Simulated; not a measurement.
The numbers below are computed, except where a source is named.
Nd4+, configuration [Xe] 4f2. Level of theory: Dirac Kohn-Sham, LDA (Slater exchange, Perdew-Wang correlation), spin-unpolarised, spherical densities, finite nucleus; open shells are shared between the two j in proportion to 2j + 1; Fermi nuclear charge, rms radius 4.9123 fm (a radial shooting solver on a logarithmic mesh with Libxc functionals).

Unscreened Slater integrals over Kohn-Sham orbitals (cm^-1). Large and small components are both included.

| integral | value |
|---|---|
| F0(4f7/2,4f7/2) | 223960 |
| F2(4f7/2,4f7/2) | 107180 |
| F4(4f7/2,4f7/2) | 67373 |
| F6(4f7/2,4f7/2) | 48503 |
| F0(4f7/2,4f5/2) | 224830 |
| F2(4f7/2,4f5/2) | 107590 |
| F4(4f7/2,4f5/2) | 67635 |
| G2(4f7/2,4f5/2) | 107400 |
| G4(4f7/2,4f5/2) | 67520 |
| G6(4f7/2,4f5/2) | 48611 |
| F0(4f7/2,5p3/2) | 146880 |
| F2(4f7/2,5p3/2) | 52777 |
| G2(4f7/2,5p3/2) | 26820 |
| G4(4f7/2,5p3/2) | 21140 |
| F0(4f7/2,5p1/2) | 152150 |
| G4(4f7/2,5p1/2) | 23564 |
| F0(4f5/2,4f5/2) | 225710 |
| F2(4f5/2,4f5/2) | 108020 |
| F4(4f5/2,4f5/2) | 67904 |
| F0(4f5/2,5p3/2) | 147110 |
| F2(4f5/2,5p3/2) | 52531 |
| G2(4f5/2,5p3/2) | 26443 |
| G4(4f5/2,5p3/2) | 20887 |
| F0(4f5/2,5p1/2) | 152400 |
| G2(4f5/2,5p1/2) | 29881 |
| F0(5p3/2,5p3/2) | 123350 |
| F2(5p3/2,5p3/2) | 66942 |
| F0(5p3/2,5p1/2) | 125980 |
| G2(5p3/2,5p1/2) | 67832 |
| F0(5p1/2,5p1/2) | 128860 |

Cost: the run behind this took 0.13 s (wall time) on one thread of Arm Neoverse V2. The host was shared, so the time is rough.
